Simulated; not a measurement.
Reactions of C3H5F3O (`OC(F)(CF)CF`).

Calculated with an electronic-structure code (gas phase, PBE0-D4/def2-TZVP geometries, no zero-point term in ΔE). CBS: MP2 limit from def2 TZ/QZ plus the TZ coupled-cluster correction, frozen cores. This one scheme is used for every species. DFT in def2-TZVPP. One conformer a species, not always the lowest.

| reaction | CCSD(T)/CBS(def2) (kJ/mol) |
| --- | --- |
| `OC(F)(CF)CF` → `COC(F)C(F)F` | 34 |
| `OC(F)(CF)CF` → `COC(F)(F)CF` | 5 |
| `OC(F)(CF)CF` → `FCOCC(F)F` | 28 |
| `OC(F)(CF)CF` + `CF` → `FCC(F)(CF)CF` + H₂O | -18 |
| `OC(F)(CF)CF` → `CC(F)OC(F)F` | ? |
| `OC(F)(CF)CF` + `CCCF` → `CCC(F)CF` + `OC(F)CF` | 2 |
| `OC(F)(CF)CF` → `CCOC(F)(F)F` | -51 |
| `OC(F)(CF)CF` → `[CH]F` + `OC(F)CF` | 384 |
| `OC(F)(CF)CF` + H₂O → `OC(O)(F)CF` + `CF` | ? |
| `OC(F)(CF)CF` + H₂ → `CC(O)(F)CF` + H–F | ? |

Q: Fill in the missing values. (Best estimate.)

A: The calculation gave: `OC(F)(CF)CF` → `CC(F)OC(F)F`: -33.5 kJ/mol; `OC(F)(CF)CF` + H₂O → `OC(O)(F)CF` + `CF`: +8.6 kJ/mol; `OC(F)(CF)CF` + H₂ → `CC(O)(F)CF` + H–F: -120.0 kJ/mol.

Largest T1 diagnostic: 0.018, for `[CH]F`.

Wall times of runs on species here: PBE0-D4/def2-TZVP vibrational analysis (15 runs), 0.15 s to 3.3 min each. They ran on 2 to 8 threads of various AMD EPYC, Arm Neoverse and Intel Xeon processors (where recorded), plus one NVIDIA H100 GPU for 2 of the runs. Some shared hosts and GPUs; development build.
